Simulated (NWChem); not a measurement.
System meant: C$_{2}$H$_{4}$AgCl; SMILES of its parts C=C.[Cl][Ag]

Here is an NWChem input.

```
start job
memory heap 200 mb stack 900 mb global 1100 mb
geometry units angstroms noautoz
  Ag     0.000270    -0.087072     0.000000
  Cl     0.000284     2.196447     0.000000
  C     -0.000089    -2.218494     0.690438
  C     -0.000089    -2.218494    -0.690438
  H     -0.937887    -2.314966     1.262041
  H      0.937715    -2.315533     1.261969
  H      0.937715    -2.315533    -1.261969
  H     -0.937887    -2.314966    -1.262041
end
basis spherical
  * library def2-svp
end
dft
  xc pbe0
  iterations 150
  mulliken
end
task dft energy
```

End of the output:

```
             Northwest Computational Chemistry Package (NWChem) 7.3.0
             --------------------------------------------------------

 C2V symmetry detected

                             Geometry "geometry" -> ""
                             -------------------------

 Output coordinates in angstroms (scale by  1.889725989 to convert to a.u.)

  No.       Tag          Charge          X              Y              Z
 ---- ---------------- ---------- -------------- -------------- --------------
    1 Ag                  47.0000     0.00000000     0.00000000     0.05412561
    2 Cl                  17.0000     0.00000000     0.00000000    -2.22939339
    3 C                    6.0000     0.00000000     0.69043800     2.18554763
    4 C                    6.0000     0.00000000    -0.69043800     2.18554763
    5 H                    1.0000    -0.93780102     1.26200500     2.28230313
    6 H                    1.0000     0.93780102     1.26200500     2.28230313
    7 H                    1.0000     0.93780102    -1.26200500     2.28230313
    8 H                    1.0000    -0.93780102    -1.26200500     2.28230313

 Effective nuclear repulsion energy (a.u.)     419.0334201328

      Symmetry information
      --------------------

 Group name             C2v
 Group number             16
 Group order               4
 No. of unique centers     4

                                 NWChem DFT Module
                                 -----------------

 Summary of "ao basis" -> "ao basis" (spherical)
 ------------------------------------------------------------------------------
       Tag                 Description            Shells   Functions and Types
 ---------------- ------------------------------  ------  ---------------------
 Ag                         def2-svp                11       31   5s3p2d1f
 Cl                         def2-svp                 8       18   4s3p1d
 C                          def2-svp                 6       14   3s2p1d
 H                          def2-svp                 3        5   2s1p

      Symmetry analysis of basis
      --------------------------

        a1         38
        a2         13
        b1         20
        b2         26

            General Information
            -------------------
          SCF calculation type: DFT
          Wavefunction type:  closed shell.
          No. of atoms     :     8
          No. of electrons :    80
           Alpha electrons :    40
            Beta electrons :    40
          Charge           :     0
          Spin multiplicity:     1
          Use of symmetry is: on ; symmetry adaption is: on
          Maximum number of iterations: 150
          AO basis - number of functions:    97
                     number of shells:    43
          Convergence on energy requested:  1.00D-06
          Convergence on density requested:  1.00D-05
          Convergence on gradient requested:  5.00D-04

              XC Information
              --------------
                         PBE0 Method XC Functional
                     Hartree-Fock (Exact) Exchange  0.250
          PerdewBurkeErnzerhof Exchange Functional  0.750
            Perdew 1991 LDA Correlation Functional  1.000 local
           PerdewBurkeErnz. Correlation Functional  1.000 non-local

             Grid Information
             ----------------
          Grid used for XC integration:  medium
          Radial quadrature: Mura-Knowles
          Angular quadrature: Lebedev.
          Tag              B.-S. Rad. Rad. Pts. Rad. Cut. Ang. Pts.
          ---              ---------- --------- --------- ---------
          Ag                  1.60      123           9.0       590
          Cl                  1.00       88          12.0       590
          C                   0.70       49          11.0       434
          H                   0.35       45          11.0       434
          Grid pruning is: on
          Number of quadrature shells:   305
          Spatial weights used:  Erf1

      Superposition of Atomic Density Guess
      -------------------------------------

 Sum of atomic energies:       -1656.52568640

      Non-variational initial energy
      ------------------------------

 Total energy =   -1663.399699
 1-e energy   =   -3106.060584
 2-e energy   =    1023.627465
 HOMO         =      -0.940027
 LUMO         =      -0.934831

      Symmetry analysis of molecular orbitals - initial
      -------------------------------------------------

  Numbering of irreducible representations:

     1 a1          2 a2          3 b1          4 b2

  Orbital symmetries:

     1 a1          2 a1          3 a1          4 a1          5 b2
     6 b1          7 a1          8 b2          9 b1         10 a2
    11 a1         12 a1         13 b2         14 a1         15 a1
    16 b2         17 b1         18 a2         19 a1         20 b2
    21 b1         22 a1         23 a1         24 b2         25 b1
    26 a1         27 b2         28 b1         29 a1         30 a1
    31 b2         32 a1         33 b1         34 a2         35 a1
    36 a1         37 b2         38 b1         39 a1         40 a1
    41 b2         42 b1         43 a2         44 a1         45 b2
    46 b2         47 b1         48 a1         49 a1         50 b1

     ---------------------------------------------
      Total Density - Mulliken Population Analysis
     ---------------------------------------------

    Atom       Charge   Shell Charges
 -----------   ------   -------------------------------------------------------
    1 Ag  47    56.68   2.00  2.01  2.04  3.03 -0.56  6.02  7.06 -0.01 10.04 11.05 14.00
    2 Cl  17    12.87   2.00  1.99  1.13  0.81  5.91  0.77  0.23  0.03
    3 C    6     4.99   1.99  0.81  1.11  1.42 -0.37  0.03
    4 C    6     4.99   1.99  0.81  1.11  1.42 -0.37  0.03
    5 H    1     0.12   0.21 -0.10  0.01
    6 H    1     0.12   0.21 -0.10  0.01
    7 H    1     0.12   0.21 -0.10  0.01
    8 H    1     0.12   0.21 -0.10  0.01

[...]
```

**Question.** Can this run be used? If not, why, and what is the fix?

**Answer.** The run ends normally but its numbers are meaningless: the def2 basis of a heavy element holds valence functions alone and wants its effective core potential (without it all electrons must fit into that basis). This input runs:
```
start job
memory heap 200 mb stack 900 mb global 1100 mb
geometry units angstroms noautoz
  Ag     0.000270    -0.087072     0.000000
  Cl     0.000284     2.196447     0.000000
  C     -0.000089    -2.218494     0.690438
  C     -0.000089    -2.218494    -0.690438
  H     -0.937887    -2.314966     1.262041
  H      0.937715    -2.315533     1.261969
  H      0.937715    -2.315533    -1.261969
  H     -0.937887    -2.314966    -1.262041
end
basis spherical
  * library def2-svp
end
ecp
  Ag library def2-ecp
end
dft
  xc pbe0
  iterations 150
  mulliken
end
task dft energy
```
It converges to -685.35063 Ha (PBE0/def2-SVP with def2 effective core potentials on Ag). The faulty run gave -1758.695 Ha, with all electrons squeezed into the valence basis.
